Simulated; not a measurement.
All-electron atom: Ra21+ in [Kr] 4d10 4f14 5s2 5p5 (the NIST ground configuration). All-electron calculation, non-relativistic Kohn-Sham, LB94 model potential, spin-polarised, spherical densities, point nucleus; open shells are filled with parallel spins first (spin-orbit coupling, left out, can overturn this in heavy ions); relativity is left out, which matters for an element this heavy. Program: a radial shooting solver on a logarithmic mesh with Libxc functionals.

Normalised radial functions P(r) = r R(r), r in bohr:

| r | 4d down | 4f up |
|---|---|---|
| 0.002148 | 0.0002 | 0.0000 |
| 0.002442 | 0.0003 | 0.0000 |
| 0.002797 | 0.0004 | 0.0000 |
| 0.003205 | 0.0006 | 0.0000 |
| 0.003642 | 0.0009 | 0.0000 |
| 0.004173 | 0.0013 | 0.0000 |
| 0.004743 | 0.0019 | 0.0000 |
| 0.005434 | 0.0028 | 0.0000 |
| 0.006225 | 0.0041 | 0.0000 |
| 0.007075 | 0.0059 | 0.0001 |
| 0.008106 | 0.0086 | 0.0001 |
| 0.009213 | 0.0122 | 0.0002 |
| 0.01056 | 0.0176 | 0.0003 |
| 0.01209 | 0.0254 | 0.0005 |
| 0.01374 | 0.0355 | 0.0008 |
| 0.01575 | 0.0504 | 0.0013 |
| 0.0179 | 0.0696 | 0.0021 |
| 0.0205 | 0.0971 | 0.0034 |
| 0.0233 | 0.1315 | 0.0054 |
| 0.0267 | 0.1795 | 0.0087 |
| 0.03059 | 0.2415 | 0.0139 |
| 0.03477 | 0.3146 | 0.0213 |
| 0.03983 | 0.4094 | 0.0333 |
| 0.04527 | 0.5145 | 0.0499 |
| 0.05186 | 0.6403 | 0.0757 |
| 0.05942 | 0.7743 | 0.1130 |
| 0.06753 | 0.8976 | 0.1621 |
| 0.07737 | 1.0092 | 0.2332 |
| 0.08794 | 1.0762 | 0.3217 |
| 0.1007 | 1.0822 | 0.4424 |
| 0.1145 | 1.0039 | 0.5829 |
| 0.1312 | 0.8118 | 0.7596 |
| 0.1503 | 0.5000 | 0.9590 |
| 0.1708 | 0.1075 | 1.1569 |
| 0.1957 | -0.3808 | 1.3607 |
| 0.2224 | -0.8564 | 1.5269 |
| 0.2548 | -1.3109 | 1.6541 |
| 0.292 | -1.6456 | 1.7118 |
| 0.3318 | -1.8067 | 1.6917 |
| 0.3802 | -1.7976 | 1.5896 |
| 0.4321 | -1.6358 | 1.4253 |
| 0.495 | -1.3477 | 1.1966 |
| 0.5672 | -1.0050 | 0.9387 |
| 0.6446 | -0.6922 | 0.6970 |
| 0.7385 | -0.4168 | 0.4681 |
| 0.8394 | -0.2307 | 0.2952 |
| 0.9616 | -0.1074 | 0.1628 |
| 1.093 | -0.0453 | 0.0829 |
| 1.252 | -0.0152 | 0.0351 |
| 1.435 | -0.0042 | 0.0126 |
| 1.63 | -0.0010 | 0.0040 |
| 1.868 | -0.0002 | 0.0010 |
| 2.123 | 0.0000 | 0.0002 |
| 2.432 | 0.0000 | 0.0000 |

4d down: eigenvalue -1079.8 eV, 1 radial node at r = 0.176 bohr, <r> = 0.384 bohr, 90 % of the charge inside 0.566 bohr. 4f up: eigenvalue -779.02 eV, 0 radial nodes, <r> = 0.372 bohr, 90 % of the charge inside 0.575 bohr.

The run behind this took 0.33 s on one thread (processor not recorded).
